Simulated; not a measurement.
All-electron atom: the uranium ion U50+ in [Kr] 4d6. Calculated with a radial shooting solver on a logarithmic mesh with Libxc functionals: scalar-relativistic Kohn-Sham, SCAN, spin-polarised, spherical densities, finite nucleus; open shells are filled with parallel spins first (spin-orbit coupling, left out, can overturn this in heavy ions); meta-GGA in the generalised Kohn-Sham scheme; Fermi nuclear charge, rms radius 5.8571 fm.

Unscreened Slater integrals over Kohn-Sham orbitals (eV). They are taken over the spin-up orbitals.

F0(4d,4d): 78.408
F2(4d,4d): 39.899
F4(4d,4d): 27.222
F0(4d,4p): 78.119
F2(4d,4p): 39.916
G1(4d,4p): 49.483
G3(4d,4p): 31.782
F0(4d,4s): 79.973
G2(4d,4s): 39.864
F0(4p,4p): 78.074
F2(4p,4p): 40.551
F0(4p,4s): 79.865
G1(4p,4s): 53.500
F0(4s,4s): 81.878

Derived for the open shells (J is the average intra-shell exchange parameter used in DFT+U). 4d: Racah B = F2/49 - 5 F4/441 = 0.5056 eV, C = 35 F4/441 = 2.160 eV, C/B = 4.27, F4/F2 = 0.682, J = (F2 + F4)/14 = 4.794 eV.

Run time: the run behind this took 0.22 s (wall time) on one thread (processor not recorded).
